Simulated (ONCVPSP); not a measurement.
PBE ONCV dataset for Cr, non-relativistic all-electron reference.

Input for ONCVPSP 4.0.1:

```
# ATOM AND REFERENCE CONFIGURATION
# atsym  z   nc   nv     iexc    psfile
  Cr 24.00    5    2        4      upf
#
#   n    l    f
    1    0    2.00
    2    0    2.00
    2    1    6.00
    3    0    2.00
    3    1    6.00
    3    2    5.00
    4    0    1.00
#
# PSEUDOPOTENTIAL AND OPTIMIZATION
# lmax
    2
#
#   l,   rc,      ep,       ncon, nbas, qcut
    0    3.10    0.00    4    7    2.70
    1    2.90    0.15    4    7    2.50
    2    1.45    0.00    3    8   13.20
#
# LOCAL POTENTIAL
# lloc, lpopt,  rc(5),   dvloc0
    4    5    1.20   -1.00
#
# VANDERBILT-KLEINMAN-BYLANDER PROJECTORs
# l, nproj, debl
    0    2    2.60
    1    2    3.00
    2    2    2.30
#
# MODEL CORE CHARGE
# icmod, fcfact, rcfact
    3    5.00    1.65
#
# LOG DERIVATIVE ANALYSIS
# epsh1, epsh2, depsh
   -2.00    5.00    0.02
#
# OUTPUT GRID
# rlmax, drl
    6.00    0.01
#
# TEST CONFIGURATIONS
# ncnf
    4
# nvcnf
#   n    l    f
    2
    3    2    5.00
    4    0    0.00
#
    2
    3    2    4.00
    4    0    0.00
#
    2
    3    2    3.00
    4    0    0.00
#
    2
    3    2    2.00
    4    0    0.00
#
```

Command:

```bash
oncvpspnr.x < Cr.dat > Cr.out
```

The program printed (shortened: citation, most of the input echo, consistency checks and plot data are left out):

```
ONCVPSP  (Optimized Norm-Conservinng Vanderbilt PSeudopotential)
scalar-relativistic version 4.0.1

#   n    l    f        energy (Ha)
    1    0    2.00    -2.1439640E+02
    2    0    2.00    -2.4173356E+01
    2    1    6.00    -2.0541235E+01
    3    0    2.00    -2.6647706E+00
    3    1    6.00    -1.6574896E+00
    3    2    5.00    -1.1005728E-01
    4    0    1.00    -1.4379775E-01

Reference configufation results
  iterations    35
  all-electron total energy (Ha)   -1.04403008D+03

Begin loop to  construct optimized pseudo wave functions
and semi-local pseudopoentials for all angular momenta

   Wellstate for l =  0  n =  7
     eigenvalue =   2.4562
     asymptotic potential =   2.9562
     half-point radius =  5.3253

Calculating optimized projector #   1

 for l=   0

    Fraction of norm inside rc  0.456230
    Optimizing pswf for qcut=   2.70 a_B^-1,  ecut=   3.64 Ha
    Residual kinetic energy error=  1.00D-04 Ha

    Energy error per electron        Cutoff
         Ha          eV             Ha
         0.01000     0.27211        1.40
         0.00100     0.02721        2.60
         0.00010     0.00272        4.05
         0.00001     0.00027       10.84

Calculating optimized projector #   2

 for l=   0

    Fraction of norm inside rc  0.213787
    Optimizing pswf for qcut=   2.70 a_B^-1,  ecut=   3.64 Ha
    Residual kinetic energy error=  1.06D-01 Ha

    Energy error per electron        Cutoff
         Ha          eV             Ha
         0.01000     0.27211        7.53
         0.00100     0.02721       16.16
         0.00010     0.00272       19.14
         0.00001     0.00027       24.90

WARNING wellstate: moderately localized bound state found for n= 4 l=  1
WARNING scattering state with energy  0.05000000
WARNING will be used for the first projector

   Wellstate for l =  1  n =  4
     eigenvalue =   0.0500
     asymptotic potential =   0.5500
     half-point radius =  5.2978

   Wellstate for l =  1  n =  7
     eigenvalue =   3.0500
     asymptotic potential =   3.5500
     half-point radius =  4.9572

Calculating optimized projector #   1

 for l=   1

    Fraction of norm inside rc  0.347466
    Optimizing pswf for qcut=   2.50 a_B^-1,  ecut=   3.12 Ha
    Residual kinetic energy error=  3.08D-04 Ha

    Energy error per electron        Cutoff
         Ha          eV             Ha
         0.01000     0.27211        0.81
         0.00100     0.02721        2.20
         0.00010     0.00272        6.39
         0.00001     0.00027       15.09

Calculating optimized projector #   2

 for l=   1

    Fraction of norm inside rc  0.201194
    Optimizing pswf for qcut=   2.50 a_B^-1,  ecut=   3.12 Ha
    Residual kinetic energy error=  1.78D-01 Ha

    Energy error per electron        Cutoff
         Ha          eV             Ha
         0.01000     0.27211        7.88
         0.00100     0.02721       19.48
         0.00010     0.00272       23.66
         0.00001     0.00027       27.23

   Wellstate for l =  2  n =  5
     eigenvalue =   2.1899
     asymptotic potential =   2.6899
     half-point radius =  3.4867

Calculating optimized projector #   1

 for l=   2

    Fraction of norm inside rc  0.601583
    Optimizing pswf for qcut=  13.20 a_B^-1,  ecut=  87.13 Ha
    Residual kinetic energy error=  4.37D-06 Ha

    Energy error per electron        Cutoff
         Ha          eV             Ha
         0.01000     0.27211       44.14
         0.00100     0.02721       55.45
         0.00010     0.00272       64.64
         0.00001     0.00027       75.13

Calculating optimized projector #   2

 for l=   2

    Fraction of norm inside rc  0.092084
    Optimizing pswf for qcut=  13.20 a_B^-1,  ecut=  87.13 Ha
    Residual kinetic energy error=  1.47D-08 Ha

    Energy error per electron        Cutoff
         Ha          eV             Ha
         0.01000     0.27211       43.15
         0.00100     0.02721       54.97
         0.00010     0.00272       64.32
         0.00001     0.00027       72.30

Construct Vanderbilt / Kleinmman-Bylander projectors

B matrix Hermiticity error, ll=   0
   1   2    3.3963E-08

  Orthonormal projector coefficients  7.3908E+00  7.9583E-01

B matrix Hermiticity error, ll=   1
   1   2    6.4352E-08

  Orthonormal projector coefficients  4.9053E+00  5.2685E-01

B matrix Hermiticity error, ll=   2
   1   2   -4.3143E-09

  Orthonormal projector coefficients -8.3750E+00 -1.4571E+00

Model core correction analysis
  based on d2Exc/dn_idn_j

d2excae - all-electron derivatives

   -2.143460D-02   -9.695319D-03
   -9.691151D-03   -3.325358D-02

d2excps - pseudofunction derivatives with no core correction

   -4.424749D-02   -1.106613D-02
   -1.105969D-02   -3.473900D-02

rms 2nd derivative error    1.147156E-02

rmatch, rhocmatch    1.5395    0.8675

Teter function model core charge with specified parameters

d2excps - pseudofunction derivatives with core correction

   -3.048251D-02   -7.862585D-03
   -7.862514D-03   -2.763313D-02

rms 2nd derivative error    5.480807E-03

Pseudoatom total energy  -10.023153

Diagnostic tests using Vanderbilt-Kleinman-Bylander pseudopotentials
  1 or more projectors used as specified by nproj input data

   l    rcore       rmatch      e in        delta e   norm test  slope test

   0   3.1184326   3.2131149  -0.1437977   0.0000000   1.0000000   1.0000001
   0   3.1184326   3.2131149   2.4562023  -0.0000001   0.9999999   0.9999999

   1   2.9024222   2.9905460   0.0500000   0.0000000   1.0000000   1.0000000
   1   2.9024222   2.9905460   3.0500000   0.0000001   0.9999997   0.9999997

   2   1.4500896   1.4941174  -0.1100573  -0.0000011   0.9999987   0.9999947
   2   1.4500896   1.4941174   2.1899427  -0.0000069   1.0000036   1.0000036

 Testing for bound ghosts
   n   l    E NL Schr. Eq   E Basis Diag.   E Cutoff

       0                       -0.275974     19.23  WARNING - GHOST(-)
   1   0       -0.143798       -0.142675     19.23

   2   1       -0.036193       -0.020852     26.16

   3   2       -0.110058       -0.097768    163.67

 Testing for highly-localized positive-energy ghosts
       l    <radius>/rc     E Basis Diag.   E Cutoff

       1        0.884912        2.754076     26.16  WARNING - GHOST(+)

       1        0.999782        2.833690     26.16  WARNING - GHOST(+)

Test configuration 0

   n   l     f        eae           eps        diff
   1   0  2.0000 -214.39639632
   2   0  2.0000  -24.17335588
   2   1  6.0000  -20.54123515
   3   0  2.0000   -2.66477058
   3   1  6.0000   -1.65748961
   3   2  5.0000   -0.11005728   -0.11005838   -1.10D-06
   4   0  1.0000   -0.14379775   -0.14379775    0.00D+00

    Total energies and differences
      AE_ref= -1.04403008D+03  AE_tst= -1.04403008D+03  dif=  0.00D+00
      PS_ref= -1.00231525D+01  PS_tst= -1.00231525D+01  dif=  8.88D-15
      PSP excitation error= -8.88D-15

Test configuration 1

   n   l     f        eae           eps        diff
   1   0  2.0000 -214.65422355
   2   0  2.0000  -24.42176056
   2   1  6.0000  -20.79048061
   3   0  2.0000   -2.92106962
   3   1  6.0000   -1.91505731
   3   2  5.0000   -0.36500428   -0.36983664   -4.83D-03

    Total energies and differences
      AE_ref= -1.04403008D+03  AE_tst= -1.04378095D+03  dif=  2.49D-01
      PS_ref= -1.00231525D+01  PS_tst= -9.76981036D+00  dif=  2.53D-01
      PSP excitation error= -4.21D-03

Test configuration 2

   n   l     f        eae           eps        diff
   1   0  2.0000 -215.18243194
   2   0  2.0000  -24.96574695
   2   1  6.0000  -21.33286502
   3   0  2.0000   -3.44390464
   3   1  6.0000   -2.43165644
   3   2  4.0000   -0.84524280   -0.86322270   -1.80D-02

    Total energies and differences
      AE_ref= -1.04403008D+03  AE_tst= -1.04318732D+03  dif=  8.43D-01
      PS_ref= -1.00231525D+01  PS_tst= -9.16609443D+00  dif=  8.57D-01
      PSP excitation error= -1.43D-02

Test configuration 3

psatom: WARNING lschvkbb convergence error n,l,iter=   3   2   3
ea(ii),et,emin,emax -1.100584E-01 -1.210642E-01 -1.210642E-01 -1.210642E-01
run_config: WARNING for fully non-local PS atom, stg. 1
 WARNING no output for configuration 4

Test configuration 4

psatom: WARNING lschvkbb convergence error n,l,iter=   3   2   3
ea(ii),et,emin,emax -1.100584E-01 -1.210642E-01 -1.210642E-01 -1.210642E-01
run_config: WARNING for fully non-local PS atom, stg. 1
 WARNING no output for configuration 5
```

oncvpspnr.x prints “scalar-relativistic version” in its banner although the run is non-relativistic.

Note: ghosts flagged at negative energy: s at -7.5 eV; GHOST(+) flagged for p at 74.9 eV, p at 77.1 eV. A true bound ghost makes a file unfit for plane-wave use.

The run took about 7.1 s on one core of a shared server CPU.
